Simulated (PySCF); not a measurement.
# CH4BrClGaN: core ionisation energies

Compound: CH4BrClGaN.
SMILES with atom numbers: `[CH3:1][NH:2][Ga:3]([Cl:4])[Br:5]`

Method: delta-SCF UKS SCAN, pcX-2 on the ionised atom, pcseg-1 elsewhere, spin-free X2C (PySCF). Binding energies are ΔSCF values: E(core-ionised, relaxed orbitals) − E(ground state) at a fixed geometry, referred to the vacuum level.

What binding energy does each computed site have?

```tsv
atom(s)	environment	level	binding energy (eV)	2p1/2 (eV)	count
Cl4	chlorine bonded to Ga	Cl 1s	2828.27	–	1
N2	nitrogen bonded to C, Ga and H	N 1s	404.78	–	1
C1	N-methyl carbon	C 1s	291.90	–	1
Cl4	chlorine bonded to Ga	Cl 2p3/2	205.67	207.32	1
```

Which photon energy gives electrons from Cl 2p3/2 of Cl4 a kinetic energy of 200 eV, and what is their de Broglie wavelength?

hν = 205.67 + 200 = 405.67 eV, recoil neglected; λ = 12.264 Å/√(E/eV) = 0.87 Å.

2p3/2 and 2p1/2 are the ΔSCF energy of one spin-free 2p hole plus the eigenvalues of a spin–orbit and ligand-field matrix of the shell. 2p1/2 minus 2p3/2 (ligand field included): Cl 1.65 eV. No level of bromine or gallium is listed. Isolated species at its PBE0-D3(BJ)/def2-SVP geometry (one conformer only).

The run took 30 s of wall time on an x86-64 server with one thread, no GPU, on a shared host.

Conformer computed: `[CH3:1][NH:2][Ga:3]([Cl:4])[Br:5]`: C1–N2–Ga3–Cl4 180°.
